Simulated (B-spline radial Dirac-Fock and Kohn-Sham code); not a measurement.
## Binding energies of Rf⁸⁸⁺

System: rutherfordium as Rf⁸⁸⁺, configuration 1s2 2s2 2p6 3s2 3p4 (predicted ground configuration); nuclear rms radius 5.9532 fm (A = 267).

Input file task.json (cfg lists n, l and occupation; rrms is the nuclear radius in fm):

```json
{"items": [{
  "Z": 104,
  "q": 88,
  "cfg": [[1, 0, 2], [2, 0, 2], [2, 1, 6], [3, 0, 2], [3, 1, 4]],
  "A": 267,
  "rrms": 5.9532,
  "do": ["binding"]
}]}
```

Launch: `python xray_run.py task.json out`

Method: Dirac-Fock energy differences between relaxed states, corrected for Breit and QED terms. Computed with an atomic code on a B-spline grid. Correlation and solid-state effects are left out. Energies are counted from the vacuum level. Subshells whose hole state is unreliable or did not converge are left out.

All terms are in eV, carry their sign (relaxation lowers the binding energy) and add up to the binding energy; ⟨r⟩ is the mean radius of the orbital in the initial state.

| subshell | −ε (Koopmans) | relaxation | Breit | QED | binding energy | ⟨r⟩ (bohr) |
| --- | --- | --- | --- | --- | --- | --- |
| 1s | 166996.1 | -43.89 | -735.91 | -401.06 | 165815.3 | 0.011 |
| 2s | 39795.4 | -8.67 | -95.98 | -73.99 | 39616.7 | 0.046 |
| 2p1/2 | 38890.3 | -12.44 | -158.32 | -11.72 | 38707.8 | 0.036 |
| 3s | 15741.5 | -0.99 | -24.08 | -19.45 | 15697.0 | 0.115 |
| 3p | 14077.7 | -0.99 | -24.49 | -4.07 | 14048.2 | 0.124 |

For the deepest level, K (1s), the Breit terms make up -0.444 % of the binding energy, QED -0.242 % and orbital relaxation -0.026 %.

Going to the tabulated ground configuration of the next ion removes an electron from M2,3 (3p), computed at 14048.2 eV. NIST lists 13400 ± 300 eV as the ionisation energy of this species (theoretical), -648.17 eV from the computed value. Where a p, d or f shell is open in either ion the computed value averages over both j values and all terms, while the table refers to the lowest levels; that difference holds spin-orbit splitting (largest in heavy or highly charged ions), term energies where several electrons share open shells, and correlation, and it can reach 10 % or more.
